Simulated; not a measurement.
The uranium ion U49+, 43 electrons, occupied as [Kr] 4d7.

All-electron calculation, scalar-relativistic Kohn-Sham, PBE, spin-unpolarised, spherical densities, point nucleus. Program: a radial shooting solver on a logarithmic mesh with Libxc functionals.

Energy parts (eV):
part                       energy
total                  -715975.25
kinetic                 851032.41
electron-nucleus      -1706897.16
Hartree                 150024.70
exchange-correlation    -10135.20

Orbitals (lengths in bohr, moments of r in powers of bohr; <r^-3> diverges for s and p1/2):
| orbital | occ. | eigenvalue (eV) | <r^-3> | <r> | <1/r> | <r^4> |
|---|---|---|---|---|---|---|
| 1s | 2 | -118519.2 | - | 0.01363 | 123.1 | 1.951e-07 |
| 2s | 2 | -24117.24 | - | 0.05725 | 28.99 | 0.00002670 |
| 2p | 6 | -20430.44 | 47550 | 0.05339 | 24.16 | 0.00002436 |
| 3s | 2 | -7836.864 | - | 0.1466 | 10.78 | 0.0009061 |
| 3p | 6 | -6807.922 | 11800 | 0.1504 | 9.426 | 0.001065 |
| 3d | 10 | -5937.635 | 1311 | 0.1364 | 8.738 | 0.0008050 |
| 4s | 2 | -3500.959 | - | 0.2984 | 5.085 | 0.01398 |
| 4p | 6 | -3130.514 | 3823 | 0.3138 | 4.567 | 0.01752 |
| 4d | 7 | -2786.657 | 416.1 | 0.3130 | 4.242 | 0.01834 |
| 5s | 0 | -1963.815 | - | 0.5187 | 2.867 | 0.1207 |
| 5p | 0 | -1799.899 | 1621 | 0.5464 | 2.633 | 0.1505 |

The highest occupied level is 4d at -2786.7 eV. For comparison, the ionisation energy in NIST's Atomic Spectra Database is 2794 eV (theoretical). In exact Kohn-Sham theory the highest level is minus the ionisation energy; the functional's error, spin-orbit coupling or QED terms that a run lacks, the filling of open shells and the uncertainty of a tabulated value can all part the two. Summed over all electrons, <r^2> = 2.106 bohr^2, which gives a Langevin (diamagnetic) susceptibility term of -1.67 x 10^-6 cm^3/mol.

Beside tabulated values, note that spin-unpolarised runs miss the spin-polarisation part of the exchange energy of open shells, and scalar-relativistic runs lack spin-orbit coupling.

Time and hardware: the run behind this took 0.13 s of wall time on one thread (processor not recorded).
